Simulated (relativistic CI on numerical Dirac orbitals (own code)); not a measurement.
# Energy levels of Lv¹⁰⁴⁺

Method of calculation: Dirac-Coulomb-Breit CI, separate exchange-only KLI orbitals for each configuration, QED by a radiative potential, unscaled Slater integrals (own radial code, finite nucleus).

Configurations in the expansion (outside the closed core [Ne]): 3s2, 3s 3p, 3p2, 3s 3d, 3d2, 3p 3d, 3p 4s, 3s 4s, 3d 4s, 3s 4p, 3s 4d, 3s 4f, 3s 5s, 3s 5p, 4s2, 3s 5d. Levels of other configurations are missing.

| No. | Configuration | Term | J | E (10³ cm⁻¹) | % | Next component (%) | Landé g |
| --- | --- | --- | --- | --- | --- | --- | --- |
| 1 | 3s2 | 1S | 0 | 0 | 99 |  |  |
| 2 | 3s 3p | 3P° | 0 | 2143 | 100 |  |  |
| 3 | 3s 3p | 3P° | 1 | 2391 | 68 | 32 1P° | 1.280 |
| 4 | 3p2 | 3P | 0 | 5157 | 67 | 33 1S |  |
| 5 | 3s 3p | 3P° | 2 | 32441 | 100 |  | 1.457 |
| 6 | 3s 3p | 1P° | 1 | 32966 | 68 | 32 3P° | 1.128 |
| 7 | 3p2 | 1D | 2 | 35089 | 48 | 24 3P | 1.101 |
| 8 | 3p2 | 3P | 1 | 35188 | 99 | 1 3s 3d 3D | 1.460 |
| 9 | 3s 3d | 3D | 1 | 35470 | 99 | 1 3p2 3P | 0.472 |
| 10 | 3s 3d | 3D | 2 | 35771 | 49 | 24 1D | 1.084 |
| 11 | 3p 3d | 3F° | 2 | 37735 | 75 | 20 1D° | 0.722 |
| 12 | 3p 3d | 3D° | 1 | 38338 | 50 | 33 1P° | 0.799 |
| 13 | 3s 3d | 3D | 3 | 40699 | 100 |  | 1.295 |
| 14 | 3s 3d | 1D | 2 | 40950 | 63 | 36 3D | 1.030 |
| 15 | 3p 3d | 3P° | 2 | 43306 | 48 | 35 3D° | 1.257 |
| 16 | 3p 3d | 3F° | 3 | 43364 | 46 | 32 1F° | 1.073 |
| 17 | 3p2 | 3P | 2 | 65581 | 66 | 34 1D | 1.293 |
| 18 | 3p2 | 1S | 0 | 65875 | 67 | 33 3P |  |
| 19 | 3p 3d | 3D° | 2 | 68291 | 53 | 21 1D° | 1.023 |
| 20 | 3p 3d | 3F° | 3 | 68416 | 53 | 39 1F° | 1.034 |
| 21 | 3p 3d | 3P° | 1 | 68436 | 55 | 39 3D° | 1.038 |
| 22 | 3p 3d | 3P° | 0 | 68446 | 100 |  |  |
| 23 | 3d2 | 3F | 2 | 71163 | 69 | 27 1D | 0.755 |
| 24 | 3d2 | 3P | 0 | 71575 | 62 | 37 1S |  |
| 25 | 3p 3d | 3F° | 4 | 73371 | 100 |  | 1.214 |
| 26 | 3p 3d | 1D° | 2 | 73534 | 45 | 43 3P° | 1.182 |
| 27 | 3p 3d | 3D° | 3 | 73771 | 69 | 29 1F° | 1.196 |
| 28 | 3p 3d | 1P° | 1 | 73962 | 61 | 28 3P° | 1.058 |
| 29 | 3d2 | 3F | 3 | 76345 | 100 |  | 1.047 |
| 30 | 3d2 | 3P | 2 | 76507 | 50 | 25 1D | 1.134 |
| 31 | 3d2 | 1G | 4 | 76537 | 78 | 22 3F | 1.018 |
| 32 | 3d2 | 3P | 1 | 76611 | 100 |  | 1.468 |
| 33 | 3d2 | 3F | 4 | 81644 | 78 | 22 1G | 1.160 |
| 34 | 3d2 | 1D | 2 | 81808 | 48 | 45 3P | 1.168 |
| 35 | 3d2 | 1S | 0 | 82193 | 62 | 38 3P |  |
| 36 | 3s 4s | 3S | 1 | 84513 | 100 |  | 1.957 |
| 37 | 3s 4s | 1S | 0 | 84787 | 100 |  |  |
| 38 | 3s 4p | 3P° | 0 | 85632 | 100 |  |  |
| 39 | 3s 4p | 3P° | 1 | 85643 | 67 | 33 1P° | 1.289 |
| 40 | 3p 4s | 3P° | 0 | 87063 | 100 |  |  |
| 41 | 3p 4s | 3P° | 1 | 87084 | 67 | 33 1P° | 1.289 |
| 42 | 3s 4p | 3P° | 2 | 97837 | 100 |  | 1.470 |
| 43 | 3s 4p | 1P° | 1 | 97915 | 67 | 33 3P° | 1.154 |
| 44 | 3s 4d | 3D | 1 | 98952 | 100 |  | 0.487 |
| 45 | 3s 4d | 3D | 2 | 98957 | 61 | 39 1D | 1.070 |
| 46 | 3s 4d | 3D | 3 | 101203 | 100 |  | 1.308 |
| 47 | 3s 4d | 1D | 2 | 101230 | 61 | 39 3D | 1.053 |
| 48 | 3s 4f | 3F° | 2 | 101757 | 100 |  | 0.653 |
| 49 | 3s 4f | 3F° | 3 | 101790 | 62 | 38 1F° | 1.026 |
| 50 | 3s 4f | 3F° | 4 | 102728 | 100 |  | 1.226 |
| 51 | 3s 4f | 1F° | 3 | 102805 | 62 | 38 3F° | 1.018 |
| 52 | 3p 4s | 3P° | 2 | 117506 | 100 |  | 1.464 |
| 53 | 3p 4s | 1P° | 1 | 117576 | 67 | 33 3P° | 1.125 |
| 54 | 3d 4s | 3D | 1 | 120200 | 100 |  | 0.459 |
| 55 | 3d 4s | 3D | 2 | 120216 | 61 | 39 1D | 1.064 |
| 56 | 3s 5s | 3S | 1 | 121083 | 100 |  | 1.963 |
| 57 | 3s 5s | 1S | 0 | 121183 | 100 |  |  |
| 58 | 3s 5p | 3P° | 0 | 121619 | 100 |  |  |
| 59 | 3s 5p | 3P° | 1 | 121623 | 67 | 33 1P° | 1.295 |
| 60 | 3d 4s | 3D | 3 | 125483 | 100 |  | 1.299 |
| 61 | 3d 4s | 1D | 2 | 125522 | 60 | 39 3D | 1.030 |
| 62 | 3s 5p | 3P° | 2 | 127673 | 100 |  | 1.476 |
| 63 | 3s 5p | 1P° | 1 | 127704 | 67 | 33 3P° | 1.164 |
| 64 | 3s 5d | 3D | 1 | 128213 | 100 |  | 0.497 |
| 65 | 3s 5d | 3D | 2 | 128216 | 61 | 39 1D | 1.076 |
| 66 | 3s 5d | 3D | 3 | 129371 | 100 |  | 1.314 |
| 67 | 3s 5d | 1D | 2 | 129384 | 61 | 39 3D | 1.061 |
| 68 | 4s2 | 1S | 0 | 169756 | 100 |  |  |

Energies count from the lowest computed level; ° marks odd parity.

The mean weight of the leading LS term, summed over parents, in these 68 levels is 78 %, and that of the leading jj configuration (from the same eigenvectors) 99 %, so jj coupling describes them better and the LS labels are nominal.

At this charge energies of transitions that change n are usually good to better than 1 %, and those within a shell (Δn = 0) to a few per cent.

LS names give the leading component of a level, which can be under half, so a name can repeat, a term be missing and a line seem to break the LS rules.

Run time: the run behind this needed 1.2 s (wall time) on one thread (processor not recorded).
